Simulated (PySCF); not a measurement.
PySCF input for MgF, SMILES [F][Mg], multiplicity 2, M06-2X/def2-TZVPD. The structure is a stationary point at PBE0-D3(BJ)/def2-TZVPD. The spin state was assumed, not searched.

```python
import numpy as np
from pyscf import gto, scf, dft, lo
from pyscf.data import radii
from pyscf.prop.polarizability import uks as pol

mol = gto.M(
    atom='''
    Mg    0.00000000    0.00000000   -0.75686771
    F     0.00000000    0.00000000    1.00915695
    ''',
    basis='def2-TZVPD',
    charge=0,
    spin=1,
    max_memory=1600,
    verbose=4,
)
mf = dft.UKS(mol, xc='m06-2x').density_fit(auxbasis='def2-universal-jkfit')
mf.grids.level = 4
mf.conv_tol = 1e-10
mf.max_cycle = 100
mf.kernel()
fine, coarse = mf.grids, dft.Grids(mol).set(level=1).build(with_non0tab=True)
for _ in range(3):  # follow internal instabilities
    mf.grids = coarse
    mo, _, stable, _ = mf.stability(return_status=True, nroots=4)
    mf.grids = fine
    if stable:
        break
    mf.kernel(mf.make_rdm1(mo, mf.mo_occ))
mf.analyze()

# [left out here: the lines that compute and print the populations, bond orders and multipoles]
```

It prints:

```
PySCF version 2.14.0

[INPUT] verbose = 4
[INPUT] num. atoms = 2
[INPUT] num. electrons = 21
[INPUT] charge = 0
[INPUT] spin (= nelec alpha-beta = 2S) = 1
[INPUT] symmetry False subgroup None
[INPUT] Mole.unit = angstrom
[INPUT] Symbol           X                Y                Z      unit          X                Y                Z       unit  Magmom
[INPUT]  1 Mg     0.000000000000   0.000000000000  -0.756867710000 AA    0.000000000000   0.000000000000  -1.430272684427 Bohr   0.0
[INPUT]  2 F      0.000000000000   0.000000000000   1.009156950000 AA    0.000000000000   0.000000000000   1.907030252201 Bohr   0.0

nuclear repulsion = 32.3614613509191
number of shells = 27
number of NR pGTOs = 111
number of NR cGTOs = 75
basis = def2-TZVPD
ecp = {}


[settings echo left out]
init E= -299.837055949726
  alpha nocc = 11  HOMO = -0.188154578935034  LUMO = -0.0058556039392229
  beta  nocc = 10  HOMO = -0.581947534589298  LUMO = -0.188154578935041

WARN: HOMO -0.188154578935034 >= LUMO -0.188154578935041

cycle= 1 E= -299.84911686803  delta_E= -0.0121  |g|= 0.481  |ddm|= 0.848
  alpha nocc = 11  HOMO = -0.212235582641819  LUMO = -0.0150693500455413
  beta  nocc = 10  HOMO = -0.228835103728852  LUMO = -0.129135158244544
  HOMO = -0.212235582642  LUMO = -0.129135158245  gap/eV = 2.26128
cycle= 2 E= -299.665959956541  delta_E= 0.183  |g|= 0.915  |ddm|= 0.957
  alpha nocc = 11  HOMO = -0.23985052147404  LUMO = -0.000445476964816121
  beta  nocc = 10  HOMO = -0.419675067088384  LUMO = -0.116387919110487
  HOMO = -0.239850521474  LUMO = -0.11638791911  gap/eV = 3.35959
cycle= 3 E= -299.94427323447  delta_E= -0.278  |g|= 0.026  |ddm|= 0.644
  alpha nocc = 11  HOMO = -0.239788542659404  LUMO = -0.0640842034910628
  beta  nocc = 10  HOMO = -0.422660225577286  LUMO = -0.191377797726233
  HOMO = -0.239788542659  LUMO = -0.191377797726  gap/eV = 1.31732
cycle= 4 E= -299.945081583347  delta_E= -0.000808  |g|= 0.00855  |ddm|= 0.117
  alpha nocc = 11  HOMO = -0.239432900315933  LUMO = -0.0820861528570738
  beta  nocc = 10  HOMO = -0.426268804778906  LUMO = -0.20414837135759
  HOMO = -0.239432900316  LUMO = -0.204148371358  gap/eV = 0.96014
cycle= 5 E= -299.945163573787  delta_E= -8.2e-05  |g|= 0.00358  |ddm|= 0.0295
  alpha nocc = 11  HOMO = -0.239007143830165  LUMO = -0.0890837344650115
  beta  nocc = 10  HOMO = -0.427267838984472  LUMO = -0.205964874360795
  HOMO = -0.23900714383  LUMO = -0.205964874361  gap/eV = 0.89913
cycle= 6 E= -299.945177194596  delta_E= -1.36e-05  |g|= 0.00114  |ddm|= 0.0123
  alpha nocc = 11  HOMO = -0.238927347569181  LUMO = -0.0949787029254481
  beta  nocc = 10  HOMO = -0.427629880635283  LUMO = -0.208084253554567
  HOMO = -0.238927347569  LUMO = -0.208084253555  gap/eV = 0.83928
cycle= 7 E= -299.945179838231  delta_E= -2.64e-06  |g|= 0.000226  |ddm|= 0.00773
  alpha nocc = 11  HOMO = -0.238926308045272  LUMO = -0.0965436903306388
  beta  nocc = 10  HOMO = -0.427663227229882  LUMO = -0.208796910292328
  HOMO = -0.238926308045  LUMO = -0.208796910292  gap/eV = 0.81986
cycle= 8 E= -299.945179961207  delta_E= -1.23e-07  |g|= 4.8e-05  |ddm|= 0.00133
  alpha nocc = 11  HOMO = -0.238925244547993  LUMO = -0.0967356352043989
  beta  nocc = 10  HOMO = -0.427670859286809  LUMO = -0.208836529700982
  HOMO = -0.238925244548  LUMO = -0.208836529701  gap/eV = 0.81876
cycle= 9 E= -299.945179965082  delta_E= -3.88e-09  |g|= 1.49e-05  |ddm|= 0.000309
  alpha nocc = 11  HOMO = -0.238925990407459  LUMO = -0.0968081913414778
  beta  nocc = 10  HOMO = -0.427668222968105  LUMO = -0.20888851607738
  HOMO = -0.238925990407  LUMO = -0.208888516077  gap/eV = 0.81736
cycle= 10 E= -299.945179965611  delta_E= -5.29e-10  |g|= 3.71e-06  |ddm|= 6.54e-05
  alpha nocc = 11  HOMO = -0.238926217488753  LUMO = -0.09682125602958
  beta  nocc = 10  HOMO = -0.42766666310912  LUMO = -0.208893569009312
  HOMO = -0.238926217489  LUMO = -0.208893569009  gap/eV = 0.81723
cycle= 11 E= -299.945179965633  delta_E= -2.22e-11  |g|= 1.28e-06  |ddm|= 1.46e-05
  alpha nocc = 11  HOMO = -0.238926170028996  LUMO = -0.0968189520814299
  beta  nocc = 10  HOMO = -0.427667081548799  LUMO = -0.208891933239123
  HOMO = -0.238926170029  LUMO = -0.208891933239  gap/eV = 0.81727
Extra cycle  E= -299.945179965634  delta_E= -5.12e-13  |g|= 1.37e-06  |ddm|= 2.48e-06
converged SCF energy = -299.945179965634  <S^2> = 0.75055385  2S+1 = 2.0005538
tot grids = 11536
uhf_internal: lowest eigs of H = [0.22675518 0.22675559 0.30339849 0.30340619]
<class 'pyscf.df.df_jk.DFUKS'> wavefunction is stable in the internal stability analysis
**** SCF Summaries ****
Total Energy =                        -299.945179965633884
Nuclear Repulsion Energy =              32.361461350919079
One-electron Energy =                 -484.405734777799807
Two-electron Energy =                  152.099093461246838
Two-electron Coulomb Energy =          179.045845006774556
DFT Exchange-Correlation Energy =      -26.946751545527711
HOMO-LUMO gap [eV] =                     0.817273211105336
[...]
MO #61  energy= 6.59613046064927   | 6.59739922093729   occ= 0 | 0
MO #62  energy= 6.66044576665819   | 6.66081057085525   occ= 0 | 0
MO #63  energy= 6.99924212345714   | 6.999704179243     occ= 0 | 0
MO #64  energy= 6.99949423953935   | 6.99992135213321   occ= 0 | 0
MO #65  energy= 7.01051542364487   | 7.01031912894081   occ= 0 | 0
MO #66  energy= 7.01051542364493   | 7.01031912894091   occ= 0 | 0
MO #67  energy= 7.02950718983884   | 7.03013146549996   occ= 0 | 0
MO #68  energy= 7.02950718983886   | 7.03013146549999   occ= 0 | 0
MO #69  energy= 7.06055800934614   | 7.06079152388407   occ= 0 | 0
MO #70  energy= 8.54561443238171   | 8.54644319932145   occ= 0 | 0
MO #71  energy= 8.54586941963893   | 8.54667225667922   occ= 0 | 0
MO #72  energy= 8.57127695456546   | 8.57709645608786   occ= 0 | 0
MO #73  energy= 8.57127695456553   | 8.57709645608793   occ= 0 | 0
MO #74  energy= 8.67617626397756   | 8.6817958178629    occ= 0 | 0
MO #75  energy= 57.1851710980017   | 57.1850378534644   occ= 0 | 0

To work with the spin densities directly, `use mulliken_meta_spin()` only printing them here.

 ** Mulliken spin pop alpha/beta on meta-lowdin orthogonal AOs **
 ** Mulliken Spin Density (per AO)  **
spin_pop of  0 Mg 1s        0.00000
spin_pop of  0 Mg 2s        0.00007
spin_pop of  0 Mg 3s        0.81710
spin_pop of  0 Mg 4s       -0.00016
spin_pop of  0 Mg 5s       -0.00006
spin_pop of  0 Mg 2px       0.00001
spin_pop of  0 Mg 2py       0.00001
spin_pop of  0 Mg 2pz       0.00007
spin_pop of  0 Mg 3px      -0.00107
spin_pop of  0 Mg 3py      -0.00107
spin_pop of  0 Mg 3pz       0.07055
spin_pop of  0 Mg 4px       0.00001
spin_pop of  0 Mg 4py       0.00001
spin_pop of  0 Mg 4pz       0.00109
spin_pop of  0 Mg 5px       0.00000
spin_pop of  0 Mg 5py       0.00000
spin_pop of  0 Mg 5pz       0.00076
spin_pop of  0 Mg 6px       0.00002
spin_pop of  0 Mg 6py       0.00002
spin_pop of  0 Mg 6pz      -0.00007
spin_pop of  0 Mg 3dxy     -0.00000
spin_pop of  0 Mg 3dyz      0.00002
spin_pop of  0 Mg 3dz^2    -0.00003
spin_pop of  0 Mg 3dxz      0.00002
spin_pop of  0 Mg 3dx2-y2    0.00000
spin_pop of  0 Mg 4dxy     -0.00000
spin_pop of  0 Mg 4dyz      0.00004
spin_pop of  0 Mg 4dz^2     0.00122
spin_pop of  0 Mg 4dxz      0.00004
spin_pop of  0 Mg 4dx2-y2   -0.00000
spin_pop of  0 Mg 5dxy      0.00000
spin_pop of  0 Mg 5dyz      0.00006
spin_pop of  0 Mg 5dz^2    -0.00012
spin_pop of  0 Mg 5dxz      0.00006
spin_pop of  0 Mg 5dx2-y2    0.00000
spin_pop of  1 F 1s       -0.00000
spin_pop of  1 F 2s        0.01644
spin_pop of  1 F 3s        0.02195
spin_pop of  1 F 4s        0.00518
spin_pop of  1 F 5s        0.00034
spin_pop of  1 F 6s       -0.00003
spin_pop of  1 F 2px       0.00149
spin_pop of  1 F 2py       0.00149
spin_pop of  1 F 2pz       0.05747
spin_pop of  1 F 3px      -0.00057
spin_pop of  1 F 3py      -0.00057
spin_pop of  1 F 3pz       0.00190
spin_pop of  1 F 4px       0.00001
spin_pop of  1 F 4py       0.00001
spin_pop of  1 F 4pz       0.00180
spin_pop of  1 F 5px       0.00007
spin_pop of  1 F 5py       0.00007
spin_pop of  1 F 5pz       0.00320
spin_pop of  1 F 3dxy      0.00000
spin_pop of  1 F 3dyz     -0.00000
spin_pop of  1 F 3dz^2     0.00013
spin_pop of  1 F 3dxz     -0.00000
spin_pop of  1 F 3dx2-y2    0.00000
spin_pop of  1 F 4dxy      0.00000
spin_pop of  1 F 4dyz     -0.00003
spin_pop of  1 F 4dz^2     0.00020
spin_pop of  1 F 4dxz     -0.00003
spin_pop of  1 F 4dx2-y2    0.00000
spin_pop of  1 F 5dxy      0.00000
spin_pop of  1 F 5dyz     -0.00004
spin_pop of  1 F 5dz^2     0.00098
spin_pop of  1 F 5dxz     -0.00004
spin_pop of  1 F 5dx2-y2    0.00000
spin_pop of  1 F 4f-3      0.00000
spin_pop of  1 F 4f-2      0.00000
spin_pop of  1 F 4f-1      0.00000
spin_pop of  1 F 4f+0      0.00000
spin_pop of  1 F 4f+1      0.00000
spin_pop of  1 F 4f+2      0.00000
spin_pop of  1 F 4f+3      0.00000
 ** Mulliken Spin Density (per atom)  **
spin density of  0 Mg =      0.88859
spin density of  1 F =      0.11141
 ** Mulliken pop alpha/beta on meta-lowdin orthogonal AOs **
 ** Mulliken pop       alpha | beta **
pop of  0 Mg 1s        1.00000 | 1.00000
pop of  0 Mg 2s        0.99990 | 0.99983
pop of  0 Mg 3s        0.90324 | 0.08614
pop of  0 Mg 4s        0.00203 | 0.00218
pop of  0 Mg 5s        0.00010 | 0.00016
pop of  0 Mg 2px       0.99993 | 0.99992
pop of  0 Mg 2py       0.99993 | 0.99992
pop of  0 Mg 2pz       0.99997 | 0.99990
pop of  0 Mg 3px       0.00323 | 0.00430
pop of  0 Mg 3py       0.00323 | 0.00430
pop of  0 Mg 3pz       0.07120 | 0.00065
pop of  0 Mg 4px       0.00028 | 0.00028
pop of  0 Mg 4py       0.00028 | 0.00028
pop of  0 Mg 4pz       0.00197 | 0.00087
pop of  0 Mg 5px       0.00061 | 0.00061
pop of  0 Mg 5py       0.00061 | 0.00061
pop of  0 Mg 5pz       0.00086 | 0.00010
pop of  0 Mg 6px       0.00003 | 0.00001
pop of  0 Mg 6py       0.00003 | 0.00001
pop of  0 Mg 6pz       0.00034 | 0.00040
pop of  0 Mg 3dxy      0.00000 | 0.00000
pop of  0 Mg 3dyz      0.00027 | 0.00025
pop of  0 Mg 3dz^2     0.00027 | 0.00030
pop of  0 Mg 3dxz      0.00027 | 0.00025
pop of  0 Mg 3dx2-y2    0.00000 | 0.00000
pop of  0 Mg 4dxy      0.00000 | 0.00000
pop of  0 Mg 4dyz      0.00132 | 0.00129
pop of  0 Mg 4dz^2     0.00146 | 0.00024
pop of  0 Mg 4dxz      0.00132 | 0.00129
pop of  0 Mg 4dx2-y2    0.00000 | 0.00000
pop of  0 Mg 5dxy      0.00000 | 0.00000
pop of  0 Mg 5dyz      0.00028 | 0.00023
pop of  0 Mg 5dz^2     0.00044 | 0.00056
pop of  0 Mg 5dxz      0.00028 | 0.00023
pop of  0 Mg 5dx2-y2    0.00000 | 0.00000
pop of  1 F 1s        0.99999 | 0.99999
pop of  1 F 2s        0.99344 | 0.97700
pop of  1 F 3s        0.02285 | 0.00090
pop of  1 F 4s        0.00525 | 0.00007
pop of  1 F 5s        0.00058 | 0.00024
pop of  1 F 6s        0.00017 | 0.00020
pop of  1 F 2px       0.98677 | 0.98529
pop of  1 F 2py       0.98677 | 0.98529
pop of  1 F 2pz       0.98305 | 0.92558
pop of  1 F 3px       0.00489 | 0.00546
pop of  1 F 3py       0.00489 | 0.00546
pop of  1 F 3pz       0.00381 | 0.00192
pop of  1 F 4px       0.00001 | 0.00000
pop of  1 F 4py       0.00001 | 0.00000
pop of  1 F 4pz       0.00255 | 0.00075
pop of  1 F 5px       0.00026 | 0.00019
pop of  1 F 5py       0.00026 | 0.00019
pop of  1 F 5pz       0.00373 | 0.00052
pop of  1 F 3dxy      0.00000 | 0.00000
pop of  1 F 3dyz      0.00084 | 0.00084
pop of  1 F 3dz^2     0.00113 | 0.00100
pop of  1 F 3dxz      0.00084 | 0.00084
pop of  1 F 3dx2-y2    0.00000 | 0.00000
pop of  1 F 4dxy      0.00000 | 0.00000
pop of  1 F 4dyz      0.00072 | 0.00075
pop of  1 F 4dz^2     0.00062 | 0.00042
pop of  1 F 4dxz      0.00072 | 0.00075
pop of  1 F 4dx2-y2    0.00000 | 0.00000
pop of  1 F 5dxy      0.00000 | 0.00000
pop of  1 F 5dyz      0.00053 | 0.00057
pop of  1 F 5dz^2     0.00106 | 0.00008
pop of  1 F 5dxz      0.00053 | 0.00057
pop of  1 F 5dx2-y2    0.00000 | 0.00000
pop of  1 F 4f-3      0.00000 | 0.00000
pop of  1 F 4f-2      0.00000 | 0.00000
pop of  1 F 4f-1      0.00001 | 0.00001
pop of  1 F 4f+0      0.00001 | 0.00001
pop of  1 F 4f+1      0.00001 | 0.00001
pop of  1 F 4f+2      0.00000 | 0.00000
pop of  1 F 4f+3      0.00000 | 0.00000
In total            11.00000 | 10.00000
 [note: PySCF takes these on meta-Lowdin orbitals]
 ** Mulliken atomic charges   ( Nelec_alpha | Nelec_beta ) **
charge of  0Mg =      0.90120  (     5.99369      5.10511 )
charge of  1F =     -0.90120  (     5.00631      4.89489 )
Dipole moment(X, Y, Z, Debye): -0.00000,  0.00000, -3.48475
Mulliken charges [ 0.6943 -0.6943] spin [0.9809 0.0191]
lowdin charges [ 0.6969 -0.6969] spin [0.8325 0.1675]
meta_lowdin charges [ 0.9012 -0.9012] spin [0.8886 0.1114]
bond order Mg1-F2: Mayer 0.440, Wiberg (Lowdin) 1.376
dipole / D [-0.      0.     -3.4847] traceless quadrupole (Buckingham) / D A [[ 2.4449 -0.     -0.    ]
 [-0.      2.4449  0.    ]
 [-0.      0.     -4.8898]]
ESP charges [ 0.4626 -0.4626]
Isotropic polarizability 45.0718027362
Polarizability anisotropy 9.80390809611
```

The run converged. The LUMO printed on the last alpha line (-0.0968 hartree) is the energy of an empty beta orbital; the lowest empty alpha orbital lies at -0.0127 hartree.
